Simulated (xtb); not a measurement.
AlCl$_{4}$ (SMILES [Cl][Al-]([Cl])([Cl])[Cl]), charge -1, singlet, at a GFN2-xTB geometry (such geometries of metal compounds can be far from the true shape), atoms displaced at random by about 0.06 Å a coordinate; GFN2-xTB run with xtb.

This input is right and runs as meant.

xtb was given this input:
```
$ xtb mol.xyz --gfn 2 --chrg -1 --uhf 0 --ohess --json

# file mol.xyz
5

Cl    -1.61916438    -0.45271228    -1.24436729
Al    -0.00213435     0.07431147    -0.10863994
Cl    -0.01354684     2.06634947     0.65977244
Cl     1.84795710    -0.34437340    -0.96898459
Cl    -0.09000568    -1.28772396     1.75504307
```

It converges to -19.81492 Eh.

Edit:
```diff
-$ xtb mol.xyz --gfn 2 --chrg -1 --uhf 0 --ohess --json
+$ xtb mol.xyz --gfn 2 --chrg -1 --uhf 0 --ohess --gnf2 --json
```

### Question
What happens when this is run?

### Answer
An option is misspelt. The program ignores the option; the run is otherwise unchanged.

Edit:
```diff
-$ xtb mol.xyz --gfn 2 --chrg -1 --uhf 0 --ohess --json
+$ xtb mol.xyz --gfn 3 --chrg -1 --uhf 0 --ohess --json
```

### Question
Predict the outcome of the edited job.

### Answer
--gfn 3 names no method. The program accepts it and gives the same energy as the correct input, -19.81492 Eh, so here the slip does no harm.

Edit:
```diff
-$ xtb mol.xyz --gfn 2 --chrg -1 --uhf 0 --ohess --json
+$ xtb mol.xyz --gfn 2 --chrg -1 --uhf 0 --hess --json
```

### Question
What does the program do after this edit?

### Answer
--hess was run on a geometry that wasn't optimised. The run ends without an error, but with the wrong result: -19.80864 Eh against -19.81492 Eh for the correct input (3.94 kcal/mol). Signs: gap 7.85 eV in place of 9.08 eV; gradient norm 0.039 Eh/bohr in place of 0.000 Eh/bohr.
